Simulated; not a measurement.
Reactions of C2H6ClNZn (`C[N](C)[Zn][Cl]`).

Calculated with an electronic-structure code (gas phase, PBE0-D4/def2-TZVP geometries, no zero-point term in ΔE). CCSD(T)/CBS adds triple-zeta CCSD(T) − MP2 to the extrapolated MP2 energy (def2 sets, frozen cores). This one scheme is used for every species. def2 core potentials past Kr. For Br, I outer-core shells are correlated without core-valence functions, which leaves a few kJ/mol of doubt a bond. Scalar relativity is left out up to krypton. One conformer a species, not always the lowest.

(1) Order these by ΔE at CCSD(T)/CBS, lowest first. (An estimate is asked.)
A. `C[N](C)[Zn][Cl]` + HBr → `[Cl][Zn][Br]` + `CNC`
B. `C[N](C)[Zn][Cl]` + CH₃SH → `C[S][Zn][Cl]` + `CNC`
C. `C[N](C)[Zn][Cl]` + `CI` → `C[N](C)[ZnH]` + `ClCI`
D. `C[N](C)[Zn][Cl]` + H₂S → `[SH][Zn][Cl]` + `CNC`

Largest T1 diagnostic: 0.015, for `C[N](C)[ZnH]`.

## Answers

(1) A (-34.5 kcal/mol), D (-22.0 kcal/mol), B (-19.3 kcal/mol), C (+51.3 kcal/mol).

Wall-clock times of runs on species here: PBE0-D4/def2-TZVP vibrational analysis (11 runs), 2.9 s to 2 min each. They ran on 2 to 8 threads of various AMD EPYC, Arm Neoverse and Intel Xeon processors (where recorded). Some shared hosts; development build.
